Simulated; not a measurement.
The gradient vanishes at this geometry of Al3Si2.

```xyz
5

Si     1.5713     0.0000     0.0439
Al    -1.2627     1.3213     0.1602
Al    -1.2627    -1.3213     0.1602
Si     0.4173     0.0000     1.8876
Al     0.5369     0.0000    -2.2518
```
Charge 0, spin multiplicity 2.

Task: A frequency calculation with B3LYP (VWN5)-D3(BJ)/def2-TZVP, unrestricted as run follows. What does it show?

Result: Saddle of order 2, 162i, 114i cm⁻¹. Harmonic wavenumbers (cm⁻¹): 162i, 114i, 32, 56, 161, 176, 250, 296, 529. The lowest imaginary mode moves mainly Al2, Al3, Si1. Stepping along it and relaxing lowers the energy by 0.58 eV: the atoms rearrange to a network that is three-dimensional, 5 bonds (1 Al with 1 neighbour, 2 Al with 2 neighbours, 1 Si with 2 neighbours, 1 Si with 3 neighbours), and the point group is then C1 (minimum). The finite-difference Hessian keeps the D3 coordination weights fixed. Another start of this set ends 0.331 eV lower than the final point (planar, 6 bonds (1 Al with 1 neighbour, 2 Al with 2 neighbours, 1 Si with 3 neighbours, 1 Si with 4 neighbours); Cs). At the final point <S²> = 0.76. The multiplicity was held at 2; other spin states were not compared, and one may lie lower.
